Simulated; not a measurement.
Values are calculated unless marked as measured or tabulated.
All-electron atom: Hs X in [Rn] 5f12 7p1 (not the ground configuration).

Level of theory: non-relativistic Kohn-Sham, r2SCAN, spin-polarised, spherical densities, point nucleus; open shells are filled with parallel spins first (spin-orbit coupling, left out, can overturn this in heavy ions); meta-GGA in the generalised Kohn-Sham scheme; relativity is left out, which matters for an element this heavy (a radial shooting solver on a logarithmic mesh with Libxc functionals).

Energy parts (hartree):
| part | energy |
|---|---|
| total | -37535.0068 |
| kinetic | 37528.9456 |
| electron-nucleus | -88479.1222 |
| Hartree | 13976.0267 |
| exchange-correlation | -560.8569 |

Orbitals (lengths in bohr, moments of r in powers of bohr; <r^-3> diverges for s and p1/2):
\begin{tabular}{lrrrrr}
orbital & occ. & eigenvalue (hartree) & <1/r> & <r^-3> & <r> \\ \hline
1s up & 1 & -5160.352 & 107.4 & - & 0.01399 \\
1s down & 1 & -5160.351 & 107.4 & - & 0.01399 \\
2s up & 1 & -930.7136 & 25.66 & - & 0.05819 \\
2s down & 1 & -930.7117 & 25.66 & - & 0.05819 \\
2p up & 3 & -905.1342 & 25.70 & 46400 & 0.04899 \\
2p down & 3 & -905.1322 & 25.70 & 46400 & 0.04899 \\
3s up & 1 & -252.0547 & 10.26 & - & 0.1431 \\
3s down & 1 & -252.0165 & 10.26 & - & 0.1431 \\
3p up & 3 & -239.1250 & 10.23 & 10890 & 0.1352 \\
3p down & 3 & -239.0902 & 10.23 & 10890 & 0.1352 \\
3d up & 5 & -214.9794 & 10.19 & 2012 & 0.1164 \\
3d down & 5 & -214.9546 & 10.19 & 2012 & 0.1164 \\
4s up & 1 & -73.63953 & 4.808 & - & 0.2964 \\
4s down & 1 & -73.63317 & 4.808 & - & 0.2964 \\
4p up & 3 & -67.31150 & 4.736 & 3052 & 0.2937 \\
4p down & 3 & -67.30325 & 4.736 & 3052 & 0.2936 \\
4d up & 5 & -55.44546 & 4.603 & 528.8 & 0.2854 \\
4d down & 5 & -55.43244 & 4.603 & 528.7 & 0.2854 \\
4f up & 7 & -38.81548 & 4.415 & 147.8 & 0.2644 \\
4f down & 7 & -38.78959 & 4.415 & 147.7 & 0.2644 \\
5s up & 1 & -21.48665 & 2.345 & - & 0.5844 \\
5s down & 1 & -21.39752 & 2.346 & - & 0.5842 \\
5p up & 3 & -18.74784 & 2.263 & 831.9 & 0.5994 \\
5p down & 3 & -18.65759 & 2.264 & 832.8 & 0.5992 \\
5d up & 5 & -13.79488 & 2.088 & 128.8 & 0.6357 \\
5d down & 5 & -13.70328 & 2.089 & 128.9 & 0.6356 \\
5f up & 7 & -7.53805 & 1.760 & 26.96 & 0.7308 \\
5f down & 5 & -7.44911 & 1.758 & 26.93 & 0.7321 \\
6s up & 1 & -7.13704 & 1.110 & - & 1.177 \\
6s down & 1 & -7.10533 & 1.102 & - & 1.184 \\
6p up & 3 & -6.16958 & 1.039 & 189.2 & 1.251 \\
6p down & 3 & -6.14284 & 1.033 & 186.0 & 1.254 \\
7p up & 1 & -3.04078 & 0.5448 & 56.73 & 2.358 \\
7p down & 0 & -2.84433 & 0.5473 & 59.23 & 2.378 \\
\end{tabular}

The highest occupied level is 7p up at -82.744 eV. The electron density at the nucleus is 9.141e+05 e/bohr^3. Spin moment in Bohr magnetons: 3.

The calculation behind this needed 0.22 s of wall time on one thread (processor not recorded).
